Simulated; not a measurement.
Reaction: CaCl2 (SMILES [Ca]([Cl])[Cl]) → CaCl2 (parent SMILES [Ca]([Cl])[Cl], triplet)
Each species at its own B3LYP-D3(BJ)/def2-TZVP minimum. The singlet is linear Cl-Ca-Cl. The triplet is strongly bent, with the two Cl atoms drawn together as in Cl2⁻ beside Ca⁺, so the gap includes this rearrangement.

Quantity: adiabatic triplet-singlet gap (electronic), in kcal/mol. Open shells are spin-unrestricted; no spin-orbit coupling. Correlated methods leave the cores frozen (noble-gas shells, and filled d and f shells in the p block). No relativity. CBS(X,Y): correlation extrapolated as X^-3, Hartree-Fock from the larger set. A bracket is a step between two methods taken in the basis named. Double hybrids freeze cores in their MP2 part. The spin of CaCl2 (parent SMILES [Cl][Ca][Cl], triplet) was assumed, and the state is the lowest solution found for it.

CCSD(T)/CBS(def2-TZVPP,def2-QZVPP) + [CCSDT(Q) - CCSD(T)]/def2-TZVPP gives 97.7 kcal/mol.

Task: How far off this value is PBE/def2-TZVPD, in which direction, and how far these levels: r2SCAN/def2-TZVPD, B3LYP/def2-TZVPD, wB97M-V/def2-TZVPD, B2PLYP/def2-TZVPD, CCSD(T)/CBS(def2-TZVPP,def2-QZVPP)?

Result: PBE gives 84.4 kcal/mol, 13.3 kcal/mol below it. Differences of the others: r2SCAN/def2-TZVPD -9.3; B3LYP/def2-TZVPD -10.1; wB97M-V/def2-TZVPD -2.4; B2PLYP/def2-TZVPD -6.5; CCSD(T)/CBS(def2-TZVPP,def2-QZVPP) 0.5 kcal/mol.
